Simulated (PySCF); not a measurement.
Isomers of C6H4N2O, one GFN2-xTB conformer each. Single-point energies are computed at PBE0/pcSseg-1 (PySCF, gas phase, no added dispersion term), electronic only.

```json
{"SMILES": "C#CC(=O)/N=C(/C)C#N", "GFN2-xTB relative energy (kcal/mol)": "60.2"}
{"SMILES": "N#Cc1cc(O)ccn1", "GFN2-xTB relative energy (kcal/mol)": "2.2"}
{"SMILES": "C=Nc1occc1C#N", "GFN2-xTB relative energy (kcal/mol)": "17.0"}
{"SMILES": "N#Cc1ccc[n+]([O-])c1", "GFN2-xTB relative energy (kcal/mol)": "34.1"}
{"SMILES": "N#Cc1cc[n+]([O-])cc1", "GFN2-xTB relative energy (kcal/mol)": "32.3"}
{"SMILES": "C=C(C#CC#N)NC=O", "GFN2-xTB relative energy (kcal/mol)": "51.8"}
{"SMILES": "N#CC1=CC/1=C/NC=O", "GFN2-xTB relative energy (kcal/mol)": "71.0"}
{"SMILES": "N#Cc1ccn(C=O)c1", "GFN2-xTB relative energy (kcal/mol)": "0.0"}
```

Conformers: `[CH:1]#[C:2][C:3](=[O:4])/[N:5]=[C:6](/[CH3:7])[C:8]#[N:9]` with C2–C3–N5–C6 -101°; `[N:1]#[C:2][c:3]1[cH:4][c:5]([OH:6])[cH:7][cH:8][n:9]1` with C4–C5–O6–H 0°; `[CH2:1]=[N:2][c:3]1[o:4][cH:5][cH:6][c:7]1[C:8]#[N:9]` with C1–N2–C3–O4 0°; `[CH2:1]=[C:2]([C:3]#[C:4][C:5]#[N:6])[NH:7][CH:8]=[O:9]` with C1–C2–N7–C8 179°, C2–N7–C8–O9 0°; `[N:1]#[C:2][C:3]1=[CH:4][C:5]/1=[CH:6]/[NH:7][CH:8]=[O:9]` with C5–C6–N7–C8 180°, C6–N7–C8–O9 0°; `[N:1]#[C:2][c:3]1[cH:4][cH:5][n:6]([CH:7]=[O:8])[cH:9]1` with C5–N6–C7–O8 180°.

**Question.** What does PBE0/pcSseg-1 give for the same structures?

**Answer.** 
```
              SMILES  PBE0/pcSseg-1 E (Eh)  PBE0/pcSseg-1 (kcal/mol)  GFN2-xTB (kcal/mol)  point group
     N#Cc1ccn(C=O)c1            -415.22701                       0.0                  0.0           Cs
      N#Cc1cc(O)ccn1            -415.22580                       0.8                  2.2           Cs
       C=Nc1occc1C#N            -415.18349                      27.3                 17.0           Cs
N#Cc1cc[n+]([O-])cc1            -415.16772                      37.2                 32.3          C2v
N#Cc1ccc[n+]([O-])c1            -415.16370                      39.7                 34.1           Cs
     C=C(C#CC#N)NC=O            -415.14422                      52.0                 51.8           Cs
 C#CC(=O)/N=C(/C)C#N            -415.12317                      65.2                 60.2           C1
   N#CC1=CC/1=C/NC=O            -415.11641                      69.4                 71.0           Cs
```

Both levels put the same isomer lowest; measured from each level's own lowest isomer, the values differ by up to 10.3 kcal/mol (C=Nc1occc1C#N: 17.0 against 27.3). As drawn, the lowest has an aromatic ring, which the highest lacks; the highest has a three-membered ring, an N–H bond and a C=C bond outside aromatic rings, which the lowest lacks. Neighbours under 2.5 kcal/mol apart (N#Cc1ccn(C=O)c1 and N#Cc1cc(O)ccn1) can change places with a better method, another conformer or zero-point energy.

**Question.** Which frontier levels, dipoles and rotational constants go with these structures?

**Answer.** 
| SMILES | HOMO (eV, PBE0/pcSseg-1) | LUMO (eV) | dipole (D) | A, B, C (MHz) |
| --- | --- | --- | --- | --- |
| N#Cc1ccn(C=O)c1 | -7.63 | -2.07 | 5.13 | 4571, 1015, 830.4 |
| N#Cc1cc(O)ccn1 | -8.09 | -1.92 | 5.21 | 3561, 1245, 922.5 |
| C=Nc1occc1C#N | -7.13 | -2.29 | 5.51 | 2414, 1667, 986.0 |
| N#Cc1cc[n+]([O-])cc1 | -7.09 | -2.42 | 0.91 | 5946, 1035, 881.9 |
| N#Cc1ccc[n+]([O-])c1 | -7.04 | -2.30 | 4.10 | 3622, 1266, 938.3 |
| C=C(C#CC#N)NC=O | -7.36 | -2.25 | 7.86 | 2844, 1005, 742.8 |
| C#CC(=O)/N=C(/C)C#N | -8.28 | -2.67 | 4.55 | 2446, 1081, 1029 |
| N#CC1=CC/1=C/NC=O | -6.30 | -2.70 | 2.56 | 4071, 762.9, 642.5 |

Run times: 8 timed runs behind this (PBE0/pcSseg-1 NMR shielding; inputs of 13 atoms) took 22 to 99 s of wall time each (median 48 s), on one thread of various Arm Neoverse and Intel Xeon processors (where recorded). Some hosts were shared, so the times are rough.
